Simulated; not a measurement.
Mean bond length (Å) of eight boron compounds: PBE-D3(BJ) beside B3LYP-D3(BJ), computed with an electronic-structure code for isolated molecules in the bases named; differences from unrounded values. The eight are the first of their class met in an unordered collection, after screening for sound electronic states; none was chosen by its value. Each level has its own optimised geometry.

```
molecule                                                                                                                              basis  B3LYP-D3(BJ)  PBE-D3(BJ)  difference
---------------------------------------------------------------------------------------------------------------------------------  --------  ------------  ----------  ----------
C₃H₈BNO, SMILES C[C@@H]1CB(N)O1                                                                                                    def2-SVP         1.253       1.259       0.006
BBr₂H₂N, SMILES NB(Br)Br                                                                                                           def2-SVP         1.457       1.461       0.004
C2H6BBrO, SMILES B(Br)(O)CC                                                                                                        def2-SVP         1.290       1.296       0.006
B(Cl)(Me)(OMe) (C₂H₆BClO), SMILES COB(C)Cl                                                                                         def2-SVP         1.273       1.279       0.007
B(H)(Me)(NHMe) (C2H8BN), SMILES CBNC                                                                                               def2-SVP         1.207       1.214       0.007
C₃H₇B, SMILES C=CBC                                                                                                                def2-SVP         1.229       1.236       0.007
borazine (B3H6N3), SMILES B1NBNBN1                                                                                                 def2-SVP         1.270       1.277       0.007
B(Cl)2(Me)(OH2) (CH₅BCl₂O), SMILES CB(Cl)Cl.O (of its parts, which are bonded in the computed structure), neutral, multiplicity 1  def2-SVP         1.360       1.367       0.006
```

PBE-D3(BJ) lies below B3LYP-D3(BJ) in 0 and above it in 8 of the eight; the mean signed difference is 0.006 and the largest 0.007 Å.
